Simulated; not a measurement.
Cost and result for the atomization energy of C7H10 (`C=CC(C=C)=CC`) (17 atoms, 16 bonds).

Cartesian coordinates in Å:
```
C 0.657 1.575 1.423
C 0.771 0.827 0.329
C -0.131 -0.261 -0.077
C -0.710 -1.174 0.910
C -0.361 -1.326 2.186
C -0.435 -0.464 -1.372
C 0.025 0.321 -2.547
H -0.148 1.436 2.135
H 1.363 2.372 1.623
H 1.589 1.045 -0.352
H -1.489 -1.820 0.512
H -0.850 -2.071 2.803
H 0.425 -0.740 2.646
H -1.107 -1.290 -1.596
H 0.694 1.139 -2.279
H -0.831 0.755 -3.074
H 0.537 -0.323 -3.270
```

The species carries charge 0 and has multiplicity 1. The structure was optimised at the PBE0-D4/def2-TZVP level. It is one conformer, not always the lowest. Program: an electronic-structure code. All runs use 2 threads of an AMD EPYC 7R13 on a shared host and a share of an NVIDIA H100 80 GB. Times are those of one run each, without the atoms' runs, and a repeat can differ threefold. Electronic energies, without spin–orbit coupling; frozen cores. CCSD(T)/CBS adds CCSD(T) − MP2 in def2-TZVPP to the MP2 limit, and its time is that of the two runs behind it. T1 = 0.011; the RHF reference is unstable towards UHF. B3LYP takes the VWN-RPA correlation (the form of Gaussian; ORCA's B3LYP/G). HSE06 is the plane-wave form, built on full-range PBE exchange.

CCSD(T)/CBS is a level of theory with its own doubt, some kJ/mol a heavy atom from the limit and from the frozen cores, so smaller differences don't rank the functionals.

```tsv
level	functions	wall time
B97M-V/def2-TZVPP	357	2.9 s
BHLYP-D4/def2-TZVPP	357	3.5 s
CAM-B3LYP-D4/def2-TZVPP	357	3.7 s
HSE06-D4/def2-TZVPP	357	4.1 s
r2SCANh-D4/def2-TZVPP	357	4.1 s
CCSD(T)/def2-SVP	148	5 s
B3LYP-D4/def2-TZVPP (with forces)	357	5 s
ωB97X-V/def2-TZVPP	357	5.5 s
PBE-QIDH/def2-TZVPP	357	6.5 s
MP2/def2-QZVPP	699	7.5 s
ωB97M-V/def2-TZVPP (with forces)	357	8 s
CCSD(T)/def2-TZVPP	357	20 s
CCSD(T)/CBS(def2)	–	27 s
```

What atomization energy does each give, and how far from CCSD(T)/CBS? (Best estimate.)

The calculation gave: 
```
                            level  atomization (kJ/mol)  difference from CCSD(T)/CBS  per bond
                B97M-V/def2-TZVPP                7356.1                         36.2       2.3
              BHLYP-D4/def2-TZVPP                7151.0                       -168.9     -10.6
          CAM-B3LYP-D4/def2-TZVPP                7362.8                         42.9       2.7
              HSE06-D4/def2-TZVPP                7420.8                        100.9       6.3
            r2SCANh-D4/def2-TZVPP                7325.7                          5.8       0.4
                 CCSD(T)/def2-SVP                7069.1                       -250.8     -15.7
B3LYP-D4/def2-TZVPP (with forces)                7353.2                         33.3       2.1
               ωB97X-V/def2-TZVPP                7319.0                         -0.9      -0.1
              PBE-QIDH/def2-TZVPP                7335.9                         16.0       1.0
                   MP2/def2-QZVPP                7371.5                         51.6       3.2
 ωB97M-V/def2-TZVPP (with forces)                7344.0                         24.1       1.5
               CCSD(T)/def2-TZVPP                7161.4                       -158.5      -9.9
                CCSD(T)/CBS(def2)                7319.9                          0.0       0.0
```

In def2-TZVPP, CCSD(T) changes the Hartree–Fock value by +1670.5 kJ/mol (the triples alone add +113.5 kJ/mol) and MP2 changes it by +1787.7 kJ/mol; breaking electron pairs costs correlation energy, which Hartree–Fock lacks. The D4 term adds +60.3 kJ/mol with B3LYP and +32.3 kJ/mol with PBE0; it sums over pairs of atoms, weighted by their polarisabilities, and B3LYP, whose exchange is more repulsive, gets the larger term. From BLYP to BHLYP (50 % exact exchange), in def2-TZVPP and without D4, the atomization energy moves by −150.6 kJ/mol: exact exchange takes away binding that semilocal exchange gives to molecules.
